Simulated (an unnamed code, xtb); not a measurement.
One start relaxed at several levels (xtb for GFN2-xTB, else the unnamed code in def2-TZVP with def2 ECPs; correlated levels with the program's default frozen cores; the unnamed code runs restricted): stibine (intended: SMILES [SbH3]), all coordinates scaled by 1.25.

```xyz
4

Sb     0.3003     0.6145     0.6325
H      1.2137    -1.2448     0.1924
H     -1.5669    -0.3592     0.6141
H      0.0529     0.9896    -1.4389
```
Charge 0, spin multiplicity 1.

Bonds are judged by distance (1.2 times the sum of covalent radii, 1.32 for bridging hydrogen, 1.5 where pieces are held stiffly; atoms across a flat four-ring of two O, N, S or halogen bridges, and doubly bridged s-block atoms, are not joined).

| level | first stationary point | lowering from it (kcal/mol) | final structure | point group | Sb–H bonds (Å) | lowest mode (cm⁻¹) | rough cost (core-s, shared machine) |
|---|---|---|---|---|---|---|---|
| GFN2-xTB | minimum | 0.0 | same bonds | C3v | 1.684 | 822 | - |
| HF | minimum | 0.0 | same bonds | C3v | 1.696 | 885 | 20 |
| MP2 | minimum | 0.0 | same bonds | C3v | 1.687 | 824 | 40 |
| CCSD(T) | minimum | 0.0 | same bonds | C3v | (withheld) | (withheld) | 300 |

**Question.** Estimate the withheld CCSD(T) entries.

**Answer.** 
- CCSD(T), Sb–H bonds (Å): 1.700
- CCSD(T), lowest mode (cm⁻¹): 812

CCSD(T): Frozen orbitals beyond the core potentials: 4.
